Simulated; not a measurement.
Reaction (ligand exchange at a Ge–C bond): `FC[CH2][GeH2][F]` + `C[SeH]` → `C[Se][GeH2][F]` + `CCF`

Computed with an electronic-structure code on PBE0-D4/def2-TZVP structures; ΔE is electronic, products minus reactants. CCSD(T)/CBS is the MP2 limit (def2-TZVPP, def2-QZVPP) plus CCSD(T) − MP2 in def2-TZVPP, frozen cores. DFT in def2-TZVPP. B3LYP here is the variant with VWN-RPA as its local correlation; programs differ in this. For Ge, Se outer-core shells are correlated without core-valence functions, which leaves a few kJ/mol of doubt a bond. Scalar relativity is left out up to krypton. One conformer a species, not always the lowest.

`FC[CH2][GeH2][F]`:

Cartesian coordinates in Å:
```
F 1.586 0.511 -2.009
C 1.055 0.557 -0.728
C -0.119 -0.379 -0.622
Ge -0.917 -0.380 1.155
F -1.392 1.273 1.467
H 0.762 1.591 -0.531
H 1.857 0.279 -0.036
H -0.896 -0.095 -1.337
H 0.189 -1.403 -0.855
H 0.078 -0.738 2.270
H -2.202 -1.216 1.227
```

`C[SeH]`:

Z-matrix (Å, degrees):
```
C
Se 1 1.949
H 1 1.088 2 110.6
H 1 1.087 2 110.6 3 -123.3
H 1 1.089 2 106.0 3 118.4
H 2 1.468 1 95.4 3 61.7
```

`C[Se][GeH2][F]`:

Z-matrix (Å, degrees):
```
C
Se 1 1.958
H 1 1.089 2 106.1
H 1 1.088 2 110.4 3 -118.6
H 1 1.087 2 110.1 3 118.7
Ge 2 2.320 1 96.8 3 175.9
F 6 1.746 2 109.5 1 71.0
H 6 1.532 2 109.6 1 -172.4
H 6 1.536 2 111.6 1 -43.7
```

`CCF`:

Cartesian coordinates in Å:
```
C 0.690 0.163 0.298
C -0.668 -0.204 -0.232
F -0.956 0.545 -1.362
H 0.914 -0.429 1.189
H 0.727 1.220 0.570
H 1.463 -0.032 -0.447
H -1.454 -0.004 0.502
H -0.716 -1.259 -0.518
```

(1) Is it downhill or uphill in electronic energy at CCSD(T)/CBS, and by how much? (An estimate is asked.)

(2) What do these levels give: r2SCAN-D4, PBE0-D4, B3LYP-D4, ωB97M-V, B2PLYP, r2SCAN, B3LYP, MP2/def2-TZVPP, SCS-MP2/def2-TZVPP, HF/def2-QZVPP, MP2/CBS(def2), CCSD/CBS(def2)? (Estimate.)

Largest T1 diagnostic among the species: 0.011.

Results:

(1) The program gave: Downhill: ΔE = -17.8 kcal/mol.

(2) The calculation gave: r2SCAN-D4 -19.2, PBE0-D4 -19.1, B3LYP-D4 -19.2, ωB97M-V -17.9, B2PLYP -18.6, r2SCAN -19.2, B3LYP -18.9, MP2/def2-TZVPP -17.9, SCS-MP2/def2-TZVPP -17.6, HF/def2-QZVPP -19.0, MP2/CBS(def2) -18.6, CCSD/CBS(def2) -17.7 kcal/mol.

In def2-TZVPP, CCSD(T) changes the Hartree–Fock value by +1.9 kcal/mol (the triples alone add −0.1 kcal/mol) and MP2 changes it by +1.1 kcal/mol.

Wall times of runs on species here (6 to 11 atoms): PBE0-D4/def2-TZVPP single point (4 runs), 1.5 to 3.7 s each; r2SCAN-D4/def2-TZVPP single point (4 runs), 3 to 6 s each; B97M-V/def2-TZVPP single point (3 runs), 4.4 to 6.5 s each; PBE0-D4/def2-TZVP relaxation (4 runs), 9.5 to 24 s each; MP2/def2-QZVPP single point (4 runs), 9.5 to 39 s each; CCSD(T)/def2-TZVPP single point (4 runs), 9.5 s to 5.7 min each. They ran on 2 to 4 threads of Arm Neoverse V1 or Intel Xeon Platinum 8581C (where recorded). Some hosts were shared with other jobs. The program was a development build.
